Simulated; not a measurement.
K4+, 15 electrons, occupied as [Ne] 3s1.75 3p3.25 (fractional occupations, a model configuration). Method: Dirac Kohn-Sham, BLYP, spin-unpolarised, spherical densities, point nucleus; open shells fill j = l - 1/2 first; computed with a radial shooting solver on a logarithmic mesh with Libxc functionals.

Radial electron density D(r) = 4 pi r^2 rho(r):

```
   r/bohr * D(r) (the largest magnitude, 22.6, reaches the edge; | marks zero)
 0.005348 |  *
 0.006744 |    *
 0.008505 |       *
  0.01073 |          *
  0.01353 |               *
   0.0172 |                     *
  0.02169 |                            *
  0.02735 |                                     *
  0.03449 |                                             *
  0.04349 |                                                   *
  0.05529 |                                                     *
  0.06973 |                                                   *
  0.08794 |                                             *
   0.1109 |                                       *
    0.141 |                                      *
   0.1778 |                                           *
   0.2242 |                                                   *
   0.2828 |                                                      *
   0.3566 |                                              *
   0.4533 |                              *
   0.5717 |                *
    0.721 |           *
   0.9093 |           *
    1.147 |           *
    1.458 |       *
    1.838 |  *
    2.318 |*
    2.924 *
    3.687 *
```

D(r) has 3 maxima, at r = 0.0553, 0.272, 1.02 bohr, and minima at 0.131, 0.763 bohr, inside which lie 2.16, 10.45 electrons.

Time and hardware: the calculation behind this needed 0.09 s of wall time on one thread (processor not recorded).
